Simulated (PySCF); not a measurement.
Isomers of C3H7N. All species are isolated molecules in the gas phase. One relaxed conformer stands for each flexible species; it need not be the lowest. Strings in code marks are SMILES.

The four lowest singlet excitations (Tamm–Dancoff). Computed with PySCF 2.14.0 with PBE-D3(BJ)/def2-TZVP // PBE0-D4/def2-TZVP. Excitations are Tamm–Dancoff values on a coarser integration grid. The basis has no diffuse functions, so Rydberg states are missing or too high.

| state | energy (eV) | wavelength (nm) | oscillator strength |
|---|---|---|---|
| S1 | 4.76 | 261 | 0.000 |
| S2 | 5.92 | 209 | 0.017 |
| S3 | 6.97 | 178 | 0.008 |
| S4 | 7.41 | 167 | 0.023 |

### Question
Identify which member gives these states.
A. `C=NCC` (C–N–C–C torsion 122°)
B. `C/C=C/N`
C. `C/C=C\N`
D. `C/C=N\C`

### Answer
D, `C/C=N\C`
